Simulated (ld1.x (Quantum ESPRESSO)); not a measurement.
## Configuration tests for ytterbium (Yb) (ultrasoft)

Yb, ultrasoft, made with ld1.x (Quantum ESPRESSO) 7.5 (PBEsol, scalar-relativistic). Core [Kr] 4d10, reference 4f14 5s2 5p6 5d0.5 6s1.5 6p0. Waves: 5s (bound): rcut 1.65, rcutus 2.05 bohr; 6s (bound): rcut 1.65, rcutus 2.05 bohr; 5p (bound): rcut 1.95, rcutus 2.20 bohr; 6p (bound, empty): rcut 1.95, rcutus 2.20 bohr; 5d (bound): rcut 1.90, rcutus 2.50 bohr; 5d channel at 0.55 Ry: rcut 1.90, rcutus 2.50 bohr; 4f (bound): rcut 1.05, rcutus 1.35 bohr; 4f channel at 0.5 Ry: rcut 1.05, rcutus 1.35 bohr. Local part: all-electron potential smoothed inside 2.05 bohr (lloc = -1). Core correction: none. Augmentation charge: PSQ, inside the norm-conserving radii.

Energies are relative to the spin-unpolarised reference configuration 4f14 5s2 5p6 5d0.5 6s1.5 6p0; without spin polarisation the order of configurations can differ from experiment.

Its overlap operator is not positive definite in a basis up to 400 Ry (lowest eigenvalue p -3.33), so the file is unfit for use: the generalised eigenproblem breaks down once the basis is large enough, and its test numbers describe a broken file.

```csv
valence configuration,charge,ΔE all-electron (eV),error AE − PS (meV)
4f14 5s2 5p6 5d0 6s2 6p0,0,-1.632,-0.8
4f14 5s2 5p6 5d0 6s1 6p0,+1,4.913,-3.9
4f14 5s2 5p6 5d0 6s0 6p0,+2,17.038,-7.7
4f13 5s2 5p6 5d1 6s1 6p0,+1,10.707,-123
4f14 5s2 5p6 5d0 6s1.5 6p0,+0.5,0.974,-2.1
4f14 5s2 5p6 5d1 6s1 6p0,0,1.635,-3.0
4f12 5s2 5p6 5d0 6s0 6p0,+4,90.132,-499
```

The ghost test of this file was not conclusive.

Run time: the run behind this needed 3.2 s of wall time on one thread (processor not recorded).
